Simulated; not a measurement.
Consider the substitution at a C–O bond: `CC[O][GaH][F]` + CH₃NH₂ → `CCNC` + `[OH][GaH][F]`.

Gas-phase electronic energies from the program, PBE0-D4/def2-TZVP geometries. CCSD(T)/CBS is the MP2 limit (def2-TZVPP, def2-QZVPP) plus CCSD(T) − MP2 in def2-TZVPP, frozen cores. DFT in def2-TZVPP. For Ga outer-core shells are correlated without core-valence functions, which leaves a few kJ/mol of doubt a bond. Scalar relativity is left out up to krypton. One conformer a species, not always the lowest.

```json
{"level": "PBE-D4", "ΔE (kJ/mol)": "-19.0", "difference from CCSD(T)/CBS": "2.4"}
{"level": "revPBE-D4", "ΔE (kJ/mol)": "-20.2", "difference from CCSD(T)/CBS": "1.2"}
{"level": "r2SCAN-D4", "ΔE (kJ/mol)": "-18.7", "difference from CCSD(T)/CBS": "2.7"}
{"level": "CAM-B3LYP-D4", "ΔE (kJ/mol)": "-16.6", "difference from CCSD(T)/CBS": "4.8"}
{"level": "PBE-QIDH", "ΔE (kJ/mol)": "-23.7", "difference from CCSD(T)/CBS": "-2.3"}
{"level": "BLYP", "ΔE (kJ/mol)": "-14.9", "difference from CCSD(T)/CBS": "6.5"}
{"level": "r2SCAN", "ΔE (kJ/mol)": "-18.8", "difference from CCSD(T)/CBS": "2.6"}
{"level": "CAM-B3LYP", "ΔE (kJ/mol)": "-17.8", "difference from CCSD(T)/CBS": "3.6"}
{"level": "HF/def2-SVP", "ΔE (kJ/mol)": "-10.1", "difference from CCSD(T)/CBS": "11.3"}
{"level": "HF/def2-TZVPP", "ΔE (kJ/mol)": "-15.9", "difference from CCSD(T)/CBS": "5.5"}
{"level": "CCSD(T)/CBS", "ΔE (kJ/mol)": "-21.4", "difference from CCSD(T)/CBS": "0"}
```

Largest T1 diagnostic among the species: 0.015.

In def2-TZVPP, CCSD(T) changes the Hartree–Fock value by −4.7 kJ/mol (the triples alone add +0.0 kJ/mol) and MP2 changes it by −9.4 kJ/mol. From BLYP to BHLYP (50 % exact exchange), in def2-TZVPP and without D4, ΔE moves by −3.1 kJ/mol.

CCSD(T)/CBS has its own doubt, a few kJ/mol and more with outer-core shells, so smaller differences from it don't rank the levels.

Wall-clock times of runs on species here (5 to 13 atoms): revPBE-D4/def2-TZVPP single point (4 runs), 0.85 to 2.4 s each; PBE0-D4/def2-TZVPP single point (4 runs), 1.1 to 3.8 s each; CCSD(T)/def2-SVP single point (4 runs), 0.6 to 12 s each; r2SCAN-D4/def2-TZVPP single point (4 runs), 2.1 to 5.5 s each; MP2/def2-QZVPP single point (4 runs), 4.9 to 31 s each; PBE0-D4/def2-TZVP vibrational analysis (4 runs), 25 s to 3.2 min each. They ran on 2 to 4 threads of Arm Neoverse V2 (where recorded). Some hosts were shared, and the program was a development build.
